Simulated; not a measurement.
Results of a calculation; reference values are marked as such.
All-electron atom: Rf4+ in [Rn] 5f14. Code: a radial shooting solver on a logarithmic mesh with Libxc functionals. Model: Dirac Kohn-Sham, PBE, spin-unpolarised, spherical densities, point nucleus.

Radial electron density D(r) = 4 pi r^2 rho(r):

```
   r/bohr * D(r) (the largest magnitude, 205, reaches the edge; | marks zero)
0.0004825 |     *
0.0006435 |       *
0.0008651 |          *
 0.001154 |              *
 0.001551 |                   *
 0.002069 |                         *
 0.002782 |                                *
  0.00371 |                                       *
 0.004988 |                                            *
 0.006653 |                                              *
 0.008945 |                                            *
  0.01193 |                                         *
  0.01604 |                                       *
  0.02139 |                                            *
  0.02876 |                                                    *
  0.03836 |                                                      *
  0.05158 |                                               *
  0.06879 |                                              *
  0.09249 |                                                      *
   0.1234 |                                                 *
   0.1659 |                                    *
   0.2212 |                                         *
    0.295 |                                  *
   0.3967 |                  *
   0.5291 |               *
   0.7113 |            *
   0.9487 |       *
    1.276 |   *
    1.701 | *
    2.287 *
    3.051 *
    4.102 *
```

D(r) has 5 maxima, at r = 0.00676, 0.0349, 0.0994, 0.238, 0.542 bohr, and minima at 0.0150, 0.0615, 0.173, 0.488 bohr, inside which lie 2.16, 10.74, 30.31, 63.95 electrons.

Cost: the run behind this needed 0.23 s on one thread (processor not recorded).
